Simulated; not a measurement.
Species: Fr19+. Configuration: [Xe] 4f14 (the NIST ground configuration).

Method: scalar-relativistic Kohn-Sham, SCAN, spin-polarised, spherical densities, finite nucleus; meta-GGA in the generalised Kohn-Sham scheme; Fermi nuclear charge, rms radius 5.6951 fm; computed with a radial shooting solver on a logarithmic mesh with Libxc functionals.

Energy parts (hartree):
| part | energy |
|---|---|
| total | -24127.2923 |
| kinetic | 27774.4742 |
| electron-nucleus | -59551.1298 |
| Hartree | 8063.0278 |
| exchange-correlation | -413.6644 |

Orbitals (lengths in bohr, moments of r in powers of bohr; r(90%) holds 90 % of the orbital's charge):
orbital,occ.,eigenvalue (hartree),<r^2>,r(90%),<r^4>
1s,2,-3742.745,0.0003057,0.0273,2.626e-07
2s,2,-698.5697,0.004595,0.0969,0.00003686
2p,6,-592.9673,0.004004,0.0934,0.00003194
3s,2,-184.1999,0.02941,0.235,0.001304
3p,6,-154.2848,0.03096,0.244,0.001501
3d,10,-126.0123,0.02573,0.230,0.001156
4s,2,-56.00173,0.1372,0.499,0.02693
4p,6,-46.13045,0.1578,0.538,0.03630
4d,10,-35.38979,0.1731,0.574,0.04613
4f,14,-23.77785,0.1771,0.604,0.05590
5s,2,-22.07907,0.5676,1.000,0.4408
5p,6,-18.85426,0.6770,1.09,0.6301

The highest occupied level is 5p at -513.05 eV. Summed over all electrons, <r^2> = 11.16 bohr^2, which gives a Langevin (diamagnetic) susceptibility term of -8.84 x 10^-6 cm^3/mol.

Empty levels of this run are not shown, since the potential may be unsettled where no density lies.

Cost: the calculation behind this needed 0.27 s (wall time) on one thread (processor not recorded).
